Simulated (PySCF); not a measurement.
**Frontier levels across methods**

Species: C₂H₁₀OSi₂.
SMILES with atom numbers: `[CH3:1][CH2:2][O:3][SiH2:4][SiH3:5]` (hydrogens: H6, H7, H8 on C1; H9, H10 on C2; H11, H12 on Si4; H13, H14, H15 on Si5)

Geometry (PBE0-D3(BJ)/def2-SVP, Å), atoms numbered from 1 in this order:
```xyz
15
C2H10OSi2 angstrom
C     -2.4613    0.9852   -0.1099
C     -1.6105   -0.2431    0.1063
O     -0.2498    0.0994   -0.0295
Si     0.9969   -0.9932    0.1673
Si     2.9713    0.2164   -0.1607
H     -3.5299    0.7418   -0.0101
H     -2.2086    1.7615    0.6274
H     -2.2890    1.3993   -1.1144
H     -1.8002   -0.6659    1.1127
H     -1.8822   -1.0294   -0.6252
H      0.8760   -2.1198   -0.8170
H      0.9545   -1.6021    1.5386
H      3.0669    1.3278    0.8344
H      4.1506   -0.6886    0.0133
H      3.0060    0.7929   -1.5394
```

Basis pcSseg-1 throughout (PySCF), one geometry. Isolated species at its PBE0-D3(BJ)/def2-SVP geometry (one conformer only).

Task: How do the orbital energies, the gap and the dipole change with the method?

Result: 
| method | kind | HOMO (eV) | LUMO (eV) | gap (eV) | μ (D) | SCF cycles |
| --- | --- | --- | --- | --- | --- | --- |
| B97-2 | global hybrid | -7.80 | -0.02 | 7.77 | 1.16 | 12 |
| PBE0 | global hybrid | -8.05 | -0.04 | 8.01 | 1.17 | 12 |
| mPW1PW91 | global hybrid | -8.09 | -0.02 | 8.08 | 1.18 | 12 |
| BHandHLYP | global hybrid | -9.27 | 0.93 | 10.20 | 1.23 | 12 |
| CAM-B3LYP | range-separated hybrid | -9.46 | 1.06 | 10.53 | 1.19 | 12 |
| wB97X-D | range-separated hybrid | -9.97 | 1.72 | 11.69 | 1.19 | 13 |
| LC-wPBE | range-separated hybrid | -10.78 | 2.17 | 12.95 | 1.23 | 13 |

The HOMO spans 2.99 eV, from B97-2 down to LC-wPBE, and the gap runs from 7.77 eV (B97-2) to 12.95 eV (LC-wPBE). Over the methods B97-2 (21 %), PBE0 (25 %), mPW1PW91 (25 %), BHandHLYP (50 %), a straight line through the gap against the share of exact exchange rises by 0.85 eV for each 10 % (correlation coefficient 0.999). The dipole ranges from 1.16 D (B97-2) to 1.23 D (LC-wPBE). This basis has no diffuse functions.

Wall-clock times with 15 atoms in the input: BHandHLYP/pcSseg-1 NMR shielding, 13 s; B97-2/pcSseg-1 NMR shielding, 13 s; mPW1PW91/pcSseg-1 NMR shielding, 13 s; PBE0/pcSseg-1 NMR shielding, 13 s; wB97X-D/pcSseg-1 NMR shielding, 18 s; CAM-B3LYP/pcSseg-1 NMR shielding, 19 s; LC-wPBE/pcSseg-1 NMR shielding, 25 s. They ran on one thread of Arm Neoverse V1. The times give a sense of scale, and aren't a controlled comparison. The hosts were shared with other jobs.
